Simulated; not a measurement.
CH$_{3}$Cl$_{2}$NSn. The species carries charge 0 and has multiplicity 1. Sn: def2 effective core potential. The bonds changed during the relaxation, so this is another structure than the one it started from.

```xyz
8

Cl   -0.729    2.275    1.643
Sn   -1.933    0.494    0.553
Cl   -1.511    1.085   -1.756
C     0.916   -0.786   -0.491
N     0.191   -0.562    0.517
H     0.520   -0.550   -1.477
H     1.925   -1.190   -0.405
H     0.622   -0.768    1.415
```

**Question.** List the harmonic frequencies (cm⁻¹, unscaled) at PBE0-D4/def2-TZVP. (Best estimate.)

**Answer.** Computed: 64, 87, 114, 141, 211, 299, 315, 322, 354, 1091, 1104, 1139, 1389, 1472, 1733, 3094, 3202, 3520.

**Question.** Is this a minimum?

**Answer.** Yes, all 18 modes are real.

**Question.** Give the ideal-gas thermochemistry at 298.15 K and 1 bar (rigid rotor, harmonic oscillator; point group C1, symmetry number 1).

**Answer.** Zero-point energy 117.5 kJ/mol; H(298) − E = 140.9 kJ/mol; entropy 388.2 J/(mol·K), of which translation 176.0, rotation 122.1, vibration 90.0; G(298) − E = 25.2 kJ/mol. Modes under 100 cm⁻¹ are hindered rotations or soft bends, so the harmonic entropy is rough.

**Question.** Rotational constants (cm⁻¹)?

**Answer.** 0.05722, 0.04514, 0.03782.

Wall-clock times of runs on this molecule (8 atoms): PBE0-D4/def2-TZVP relaxation, 29 s; PBE0-D4/def2-TZVP vibrational analysis, 96 s. They ran on 4 threads of Intel Xeon Platinum 8488C. The hosts were shared with other jobs. The program was a development build.
